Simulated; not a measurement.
Saddle point of CH₄BFO, closed shell (CH₄BFO ([CH3][B]([OH])[F]) → CH₂BF ([CH2][B][F]) + H₂O (still joined by a long B–O bond); bonds formed: O2–H4; bonds broken: C3–H4; bonds weakened to dative contacts: B1–O2), PBE0-D4/def2-TZVP structure:

```xyz
8
angstrom
B -0.3930 0.4351 0.4198
O -0.2930 -1.0642 0.8342
C 0.2852 0.5181 -0.8561
H -0.1251 -0.9631 -0.2874
F -1.2473 1.1243 1.1507
H 0.4726 -1.3139 1.3677
H 1.2195 -0.0150 -1.0284
H 0.0813 1.2786 -1.6004
```

Energies are electronic, without zero-point energy. Barriers and step energies count from the start structure reached by relaxing down the imaginary mode; all methods use the PBE0-D4 structures, on which another method's saddle can fall below an end. Computed with an electronic-structure code (basis: def2-TZVPP, with def2-QZVPP for the basis limit); correlated methods freeze the cores. B3LYP uses VWN-RPA correlation. Extrapolation: Hartree–Fock as exp(−7.88 √X), correlation as X^−2.97.

```tsv
method	barrier (kJ/mol)	step energy (kJ/mol)
SPW92	316.8	299.1
PBE-D4	335.5	305.2
BLYP-D4	348.2	306.2
r2SCAN-D4	?	315.3
B97M-V	368.7	317.3
PBE0-D4	357.0	315.3
B3LYP-D4	?	314.5
r2SCAN0-D4	368.2	321.0
BHLYP-D4	389.5	326.1
CAM-B3LYP-D4	370.9	319.4
wB97X-V	?	322.4
wB97M-V	362.9	313.3
B2PLYP	368.8	317.5
PBE-QIDH	371.2	322.5
RPA on PBE	366.9	313.7
HF	430.5	341.3
MP2	366.2	317.8
CCSD	382.0	320.7
CCSD(T)	370.9	316.1
```

Problem. Fill in the withheld barriers. (An estimate is asked for; the value comes from the calculation.)

Solution. The calculation gives: r2SCAN-D4 355.3; B3LYP-D4 364.4; wB97X-V 372.6 kJ/mol. Each is the energy of the saddle less that of the start structure, by the same method.

For comparison, the barrier by CCSD(T) at an estimated basis limit (MP2 extrapolated from triple and quadruple zeta, plus CCSD(T) − MP2 in triple zeta) is 370.2 kJ/mol.

The T1 diagnostic stays at or below 0.013.

Labels in which every atom is bracketed show which atoms are joined, not bond orders.

For scale, one of the runs: CCSD(T)/def2-TZVPP, 180 basis functions, launched by `dft run in.yaml --threads 2 --pin off --events-out ev --progress --plain --max-ram 4352MiB`. Hardware: 2 CPU threads of an Arm Neoverse V1, shared host. Wall time 51 s; peak host memory 1.9 GiB.
